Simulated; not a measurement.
Correlation energies from several functionals, in hartree. Species: Cn [Rn] 5f14 6d10 7s2; Tc [Kr] 4d5 5s2; Al11+ [He]; Lu2+ [Xe] 4f14 6s1; Sr [Kr] 5s2. Method: non-relativistic Kohn-Sham, PBE, spin-polarised, spherical densities, point nucleus; computed with a radial shooting solver on a logarithmic mesh with Libxc functionals. Every spin shell is full or empty, so the densities are truly spherical. Functionals are evaluated on that one density, not self-consistently.

\begin{tabular}{lrrrrr}
functional & Cn & Tc & Al11+ & Lu2+ & Sr \\ \hline
PW92 & -12.205 & -3.9374 & -0.21706 & -7.1392 & -3.4411 \\
VWN5 & -12.251 & -3.9554 & -0.21803 & -7.1693 & -3.4562 \\
Wigner & -6.0869 & -2.1822 & -0.11015 & -3.7156 & -1.9973 \\
Chachiyo & -12.085 & -3.8782 & -0.21480 & -7.0588 & -3.3924 \\
PBE & -7.4206 & -2.1461 & -0.047953 & -4.1400 & -1.8487 \\
LYP & -6.2578 & -2.0792 & -0.050235 & -3.7342 & -1.8350 \\
PW91 & -7.9250 & -2.3253 & -0.063786 & -4.4515 & -2.0057 \\
OP (B88) & -6.1745 & -2.0034 & -0.078505 & -3.6535 & -1.7662 \\
TPSS & -7.4158 & -2.1482 & -0.048925 & -4.1380 & -1.8531 \\
SCAN & -7.4755 & -2.1605 & -0.044463 & -4.2013 & -1.8560 \\
r2SCAN & -7.4756 & -2.1775 & -0.044463 & -4.2185 & -1.8716 \\
B95 & -9.2860 & -2.5959 & -0.079652 & -5.1481 & -2.2314 \\
\end{tabular}

Run times: 5 timed runs behind this took 0.07 to 0.4 s of wall time each (median 0.23 s), on one thread (processor not recorded).
